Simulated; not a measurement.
Am73+, 22 electrons, occupied as [Ar] 3d4 (the NIST ground configuration). All-electron calculation, Dirac Kohn-Sham, PBEsol, spin-unpolarised, spherical densities, finite nucleus; open shells fill j = l - 1/2 first; Fermi nuclear charge, rms radius 5.9048 fm. Program: a radial shooting solver on a logarithmic mesh with Libxc functionals.

Unscreened Slater integrals over Kohn-Sham orbitals (cm^-1). Large and small components are both included. Empty in this configuration: 3d5/2.

| integral | value |
|---|---|
| F0(3d3/2,3d3/2) | 1638800 |
| F2(3d3/2,3d3/2) | 837470 |
| F0(3d3/2,3p3/2) | 1480800 |
| F2(3d3/2,3p3/2) | 687800 |
| G1(3d3/2,3p3/2) | 687580 |
| G3(3d3/2,3p3/2) | 466010 |
| F0(3d3/2,3p1/2) | 1589800 |
| G1(3d3/2,3p1/2) | 868450 |
| F0(3d3/2,3s1/2) | 1527700 |
| G2(3d3/2,3s1/2) | 605650 |
| F0(3d3/2,3d5/2) | 1605800 |
| F2(3d3/2,3d5/2) | 825840 |
| G2(3d3/2,3d5/2) | 797350 |
| G4(3d3/2,3d5/2) | 516080 |
| F0(3p3/2,3p3/2) | 1390600 |
| F2(3p3/2,3p3/2) | 685830 |
| F0(3p3/2,3p1/2) | 1472800 |
| G2(3p3/2,3p1/2) | 671930 |
| F0(3p3/2,3s1/2) | 1425000 |
| G1(3p3/2,3s1/2) | 911740 |
| F0(3p3/2,3d5/2) | 1457000 |
| F2(3p3/2,3d5/2) | 692410 |
| G1(3p3/2,3d5/2) | 711900 |
| G3(3p3/2,3d5/2) | 482940 |
| F0(3p1/2,3p1/2) | 1579900 |
| F0(3p1/2,3s1/2) | 1516200 |
| G1(3p1/2,3s1/2) | 919430 |
| F0(3p1/2,3d5/2) | 1559700 |
| G3(3p1/2,3d5/2) | 559260 |
| F0(3s1/2,3s1/2) | 1466500 |
| F0(3s1/2,3d5/2) | 1502100 |
| G2(3s1/2,3d5/2) | 618510 |
| F0(3d5/2,3d5/2) | 1575600 |
| F2(3d5/2,3d5/2) | 817390 |
| F4(3d5/2,3d5/2) | 529500 |

The calculation behind this took 0.07 s (wall time) on one thread (processor not recorded).
